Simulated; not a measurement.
Isolated molecules relaxed with PBE0-D4/def2-TZVP; ΔE leaves out vibrations. CBS: MP2 limit from def2 TZ/QZ plus the TZ coupled-cluster correction, frozen cores. Double bonds are as drawn, so ΔE can hold a change between cis and trans. For Se outer-core shells are correlated without core-valence functions, which leaves a few kJ/mol of doubt a bond. Scalar relativity is left out up to krypton. One conformer a species, not always the lowest.

`O[SiH2]/C=C\[SiH2]O` + H₂Se → `O[SiH2]/C=C/[SeH]` + silanol  (substitution at a C–Si bond)

`O[SiH2]/C=C\[SiH2]O`:

```xyz
14

O    -1.834   -0.511   -0.773
Si   -0.378   -0.874   -1.502
C     1.041   -0.939   -0.297
C     1.268   -0.140    0.754
Si    0.292    1.340    1.350
O    -0.853    1.849    0.299
H    -2.238   -1.204   -0.247
H    -0.477   -2.215   -2.143
H    -0.203    0.171   -2.535
H     1.755   -1.746   -0.480
H     2.151   -0.358    1.361
H     1.239    2.468    1.537
H    -0.278    0.976    2.680
H    -1.486    1.183   -0.004
```

H₂Se:

Z-matrix (Å, degrees):
```
Se
H 1 1.467
H 1 1.467 2 91.2
```

`O[SiH2]/C=C/[SeH]`:

```xyz
11

O     0.082    2.485   -0.574
Si    0.357    0.920   -1.019
C    -0.674   -0.183    0.036
C    -0.103   -1.102    0.814
Se   -1.062   -2.313    1.905
H     0.250    3.164   -1.228
H     0.023    0.767   -2.465
H     1.781    0.529   -0.816
H    -1.760   -0.098    0.017
H     0.976   -1.213    0.865
H     0.130   -2.957    2.466
```

`O[SiH3]`:

Cartesian coordinates in Å:
```
O 0.949 -0.852 -0.132
Si -0.252 0.226 0.205
H 1.146 -1.028 -1.052
H 0.049 1.575 -0.350
H -0.332 0.296 1.682
H -1.560 -0.216 -0.352
```

```json
{"species": "`O[SiH2]/C=C\\[SiH2]O`", "CCSD(T)/def2-TZVPP energy (Eh)": "-809.33209"}
{"species": "H₂Se", "CCSD(T)/def2-TZVPP energy (Eh)": "-2401.31476"}
{"species": "`O[SiH2]/C=C/[SeH]`", "CCSD(T)/def2-TZVPP energy (Eh)": "-2844.00799"}
{"species": "`O[SiH3]`", "CCSD(T)/def2-TZVPP energy (Eh)": "-366.62321"}
```

**Question.** Work out ΔE.

**Answer.** ΔE = (-2844.00799) + (-366.62321) − (-809.33209) − (-2401.31476) = 0.01565 Eh = +41.1 kJ/mol. CCSD(T)/CBS gives +41.9 kJ/mol.

Largest T1 diagnostic among the species: 0.012.

The D4 term adds +9.6 kJ/mol with B3LYP and +5.5 kJ/mol with PBE0; it sums over pairs of atoms, weighted by their polarisabilities, and B3LYP, whose exchange is more repulsive, gets the larger term.

B3LYP here is the variant with VWN-RPA as its local correlation; programs differ in this.

Wall times of runs on species here (3 to 14 atoms): PBE0-D4/def2-TZVPP single point (4 runs), 0.56 to 51 s each on 2 to 4 threads, plus one NVIDIA H100 GPU for one of the runs; CCSD(T)/def2-TZVPP single point (4 runs), 1.4 s to 8.7 min each on 2 to 4 threads, plus one NVIDIA H100 GPU for one of the runs; PBE0-D4/def2-TZVP vibrational analysis (2 runs), 4.5 to 22 s each on 2 threads; PBE0-D4/def2-TZVP relaxation (4 runs), 3.7 to 77 s each on 2 to 4 threads, plus one NVIDIA H100 GPU for one of the runs. They ran on AMD EPYC 7R13 or Arm Neoverse N1 (where recorded). Some hosts and some GPUs were shared, and the program was a development build.
